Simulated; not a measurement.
`[AlH2][SiH2][SiH2]Cl` + `[SiH3][SiH2][NH][GeH3]` → `[SiH3][SiH2]N[SiH2]Cl` + `[AlH2][SiH2][GeH3]`  (redistribution)

Isolated molecules relaxed with PBE0-D4/def2-TZVP; ΔE leaves out vibrations. CBS: MP2 limit from def2 TZ/QZ plus the TZ coupled-cluster correction, frozen cores. Functionals use def2-TZVPP. For Ge outer-core shells are correlated without core-valence functions, which leaves a few kJ/mol of doubt a bond. Scalar relativity is left out up to krypton. One conformer a species, not always the lowest. Close contacts that the SMILES don't draw, and that count in the energies: Cl···Al 2.53 Å in `[AlH2][SiH2][SiH2]Cl`.

CCSD(T)/CBS gives -59.6 kJ/mol.

Question: Another level gave -60.8 kJ/mol. Which?
A. HF/def2-TZVPP
B. CCSD/def2-TZVPP
C. revPBE-D4/def2-TZVPP
D. LC-ωPBE/def2-TZVPP

Answer: B. CCSD/def2-TZVPP -60.8, revPBE-D4 -51.4, LC-ωPBE -55.8, HF/def2-TZVPP -73.9 kJ/mol.

Largest T1 diagnostic among the species: 0.012.

From BLYP to BHLYP (50 % exact exchange), in def2-TZVPP and without D4, ΔE moves by −4.8 kJ/mol. In def2-TZVPP, CCSD(T) changes the Hartree–Fock value by +16.8 kJ/mol (the triples alone add +3.7 kJ/mol) and MP2 changes it by +15.3 kJ/mol.

CCSD(T)/CBS has its own doubt, a few kJ/mol and more with outer-core shells, so smaller differences from it don't rank the levels.

Wall-clock times of runs on species here (10 to 13 atoms): revPBE-D4/def2-TZVPP single point (4 runs), 0.95 to 4 s each; CCSD(T)/def2-TZVPP single point (4 runs), 84 s to 8.8 min each. They ran on 2 to 4 threads of AMD EPYC 9R45 or Arm Neoverse V2 (where recorded). Some hosts were shared, so the times are rough. The program was a development build.
